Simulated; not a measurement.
A set of 12 reactions (isomerisation), with CCSD(T)/CBS values in kJ/mol:

```csv
reaction,ΔE
`OC[CH2][GeH3]` → `C[O][GeH2][CH3]`,-65.1
`COC#N` → `NC#CO`,120.4
`C=CC(=C)[SiH3]` → `C#C[SiH2]CC`,1.6
`FC1=CC(F)C1` → `C=C/C(F)=C\F`,-9.4
`C[SiH2]SSC` → `CS[SiH](C)S`,-91.6
`CN1[SiH2][SiH2]1` → `C1N[SiH2][SiH2]1`,-13.8
`CO[SiH2]OC` → `C[Si](C)(O)O`,-210.2
`FC1([SeH])O[SiH2]1` → `F[Si]1([SeH])CO1`,-318.1
`C1=C[Se]C1` → `C=C1C[Se]1`,16.5
`B[SiH2][SiH](C)Cl` → `CB[SiH2][SiH2]Cl`,-12.3
`C=C=C([SiH3])Cl` → `CC#C[SiH2]Cl`,-199.4
`CBOCO` → `BOCCO`,76.3
```

Isolated molecules relaxed with PBE0-D4/def2-TZVP; ΔE leaves out vibrations. CBS: MP2 limit from def2 TZ/QZ plus the TZ coupled-cluster correction, frozen cores. DFT in def2-TZVPP. B3LYP here is the variant with VWN-RPA as its local correlation; programs differ in this. For Ge, Se outer-core shells are correlated without core-valence functions, which leaves a few kJ/mol of doubt a bond. Scalar relativity is left out up to krypton. One conformer a species, not always the lowest. Close contacts that the SMILES don't draw, and that count in the energies: Cl···B 2.25 Å in `B[SiH2][SiH](C)Cl`.

Task: Give the mean, mean absolute and largest difference (level minus CCSD(T)/CBS, kJ/mol) for: r2SCAN-D4, PBE0-D4, B3LYP-D4, ωB97M-V, B2PLYP, PBE, r2SCAN, B3LYP, HF/def2-TZVPP, MP2/def2-TZVPP, SCS-MP2/def2-TZVPP, CCSD/def2-TZVPP, HF/def2-QZVPP, SCS-MP2/def2-QZVPP. (An estimate is asked.)

Result: the program gave:
```json
{"level": "r2SCAN-D4", "mean": "2.4", "mean absolute": "6.5", "largest": "14.4"}
{"level": "PBE0-D4", "mean": "4.6", "mean absolute": "7.6", "largest": "16.6"}
{"level": "B3LYP-D4", "mean": "2.9", "mean absolute": "9.8", "largest": "18.8"}
{"level": "ωB97M-V", "mean": "2.2", "mean absolute": "3.1", "largest": "10.1"}
{"level": "B2PLYP", "mean": "0.6", "mean absolute": "5.4", "largest": "11.6"}
{"level": "PBE", "mean": "6.9", "mean absolute": "10.8", "largest": "29.0"}
{"level": "r2SCAN", "mean": "2.3", "mean absolute": "6.4", "largest": "13.7"}
{"level": "B3LYP", "mean": "1.8", "mean absolute": "10.3", "largest": "19.5"}
{"level": "HF/def2-TZVPP", "mean": "-2.9", "mean absolute": "12.2", "largest": "-36.8"}
{"level": "MP2/def2-TZVPP", "mean": "-1.3", "mean absolute": "6.6", "largest": "-14.0"}
{"level": "SCS-MP2/def2-TZVPP", "mean": "0.5", "mean absolute": "5.9", "largest": "17.8"}
{"level": "CCSD/def2-TZVPP", "mean": "0.7", "mean absolute": "3.4", "largest": "10.1"}
{"level": "HF/def2-QZVPP", "mean": "-2.9", "mean absolute": "12.5", "largest": "-37.0"}
{"level": "SCS-MP2/def2-QZVPP", "mean": "-1.0", "mean absolute": "5.5", "largest": "-13.1"}
```

The largest T1 diagnostic in the set is 0.014, for `COC#N` (customary mark 0.02).

CCSD(T)/CBS is a level of theory with its own doubt, and the functionals carry their triple-zeta basis error, so these figures describe this set and don't rank the functionals.

Wall-clock times of runs on species here (7 to 13 atoms): PBE0-D4/def2-TZVPP single point (24 runs), 0.9 to 8.5 s each on 2 to 4 threads, plus one NVIDIA H100 GPU for one of the runs; r2SCAN-D4/def2-TZVPP single point (24 runs), 1.4 to 8 s each on 2 to 4 threads, plus one NVIDIA H100 GPU for one of the runs; B97M-V/def2-TZVPP single point (15 runs), 2.5 to 16 s each on 2 to 4 threads, plus one NVIDIA H100 GPU for one of the runs; MP2/def2-QZVPP single point (24 runs), 6 to 37 s each on 2 to 4 threads, plus one NVIDIA H100 GPU for one of the runs; PBE0-D4/def2-TZVP relaxation (24 runs), 9 to 80 s each on 2 to 4 threads, plus one NVIDIA H100 GPU for one of the runs; CCSD(T)/def2-TZVPP single point (24 runs), 12 s to 8.6 min each on 2 to 4 threads, plus one NVIDIA H100 GPU for one of the runs. They ran on various AMD EPYC, Arm Neoverse and Intel Xeon processors. The hosts and some GPUs were shared, and the program was a development build.
